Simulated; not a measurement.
Reactions of GaH₈NSi₂, SMILES `[SiH3][NH][GaH][SiH3]`.

Calculated with an electronic-structure code (gas phase, PBE0-D4/def2-TZVP geometries, no zero-point term in ΔE). CCSD(T)/CBS adds triple-zeta CCSD(T) − MP2 to the extrapolated MP2 energy (def2 sets, frozen cores). This one scheme is used for every species, atoms too. DFT in def2-TZVPP. Open shells (•) are unrestricted, without spin–orbit coupling. Spin–orbit coupling would lower the free atoms: a little for Si; clearly for Ga. Bonds to Ga are less sure, by a few kJ/mol each and by 10 to 20 or more in all where they break to atoms, as the def2 sets lack core-valence functions. Scalar relativity is left out up to krypton. One conformer a species, not always the lowest.

| reaction | CCSD(T)/CBS(def2) (eV) |
| --- | --- |
| `[SiH3][NH][GaH][SiH3]` + H–F → `[F][GaH][SiH3]` + `N[SiH3]` | ? |
| `[SiH3][NH][GaH][SiH3]` → `[SiH3][N]([SiH3])[GaH2]` | ? |
| `[SiH3][NH][GaH][SiH3]` + `C=C(F)S` → `[SiH3][GaH][SH]` + `C=C(F)N[SiH3]` | -0.64 |
| `[SiH3][NH][GaH][SiH3]` + `CBS[SiH3]` → `[SiH3][S][GaH][SiH3]` + `CBN[SiH3]` | -0.89 |
| `[SiH3][NH][GaH][SiH3]` + NH₃ → `[NH2][GaH][SiH3]` + `N[SiH3]` | 0.15 |
| `[SiH3][NH][GaH][SiH3]` + `NCCN` → `N[CH2][GaH][SiH3]` + `NCN[SiH3]` | 1.25 |
| `[SiH3][NH][GaH][SiH3]` + `COB(C)O` → `COB(C)O[SiH3]` + `[NH2][GaH][SiH3]` | ? |
| `[SiH3][NH][GaH][SiH3]` → `[NH2][GaH][SiH3]` + `[SiH2]` | 3.01 |
| `[SiH3][NH][GaH][SiH3]` + `BS` → `B[S][GaH][SiH3]` + `N[SiH3]` | -0.23 |
| `[SiH3][NH][GaH][SiH3]` → Ga• + 8 H• + N• + 2 Si• | 36.36 |

Task: Fill in the missing values. (Best estimate.)

Result: Computed: `[SiH3][NH][GaH][SiH3]` + H–F → `[F][GaH][SiH3]` + `N[SiH3]`: -0.25 eV; `[SiH3][NH][GaH][SiH3]` → `[SiH3][N]([SiH3])[GaH2]`: -0.34 eV; `[SiH3][NH][GaH][SiH3]` + `COB(C)O` → `COB(C)O[SiH3]` + `[NH2][GaH][SiH3]`: -0.35 eV.

Largest T1 diagnostic: 0.015, for `BS`.

Wall-clock times of runs on species here (2 to 15 atoms): PBE0-D4/def2-TZVPP single point (21 runs), 0.15 to 17 s each on 2 to 4 threads, plus one NVIDIA H100 GPU for one of the runs; PBE0-D4/def2-TZVP vibrational analysis (17 runs), 0.9 s to 3.4 min each on 2 to 4 threads, plus one NVIDIA H100 GPU for one of the runs. They ran on various AMD EPYC, Arm Neoverse and Intel Xeon processors (where recorded). Some hosts and some GPUs were shared with other jobs. The program was a development build.
